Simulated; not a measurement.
Ionisation of neutral astatine, [Hg] 6p5, to [Hg] 6p4 as the strength of local exchange is varied. Method: Dirac Kohn-Sham, Slater X-alpha exchange (alpha = 2/3 is LDA exchange), no correlation, spin-unpolarised, spherical densities, finite nucleus; open shells fill j = l - 1/2 first; Fermi nuclear charge, rms radius 5.5391 fm; computed with a radial shooting solver on a logarithmic mesh with Libxc functionals.

alpha  E(At) (hartree)  exchange (hartree)  IE (eV)  -e of the level emptied (eV)  <r> of it (bohr)
0.667      -22898.7907           -394.6255    8.505                 4.861 (6p3/2)             2.813
0.819      -22988.9007           -486.4986    9.936                 6.139 (6p3/2)             2.695
0.829      -22994.8417           -492.5681   10.034                 6.227 (6p3/2)             2.688
0.916      -23046.5936           -545.5040   10.901                 7.013 (6p3/2)             2.627
0.938      -23059.6990           -558.9274   11.125                 7.217 (6p3/2)             2.613
1.035      -23117.5719           -618.2917   12.136                 8.144 (6p3/2)             2.551

NIST Atomic Spectra Database: 9.318 eV (measured). The Delta-SCF value meets it near alpha = 0.75. Spin polarisation and multiplet splitting are left out, so open shells lie too high by an amount that depends on their filling.

Beside tabulated values, note that spin-unpolarised runs miss the spin-polarisation part of the exchange energy of open shells.

Run times: 12 timed runs behind this needed 0.12 to 0.13 s of wall time each (median 0.12 s), on one thread (processor not recorded).
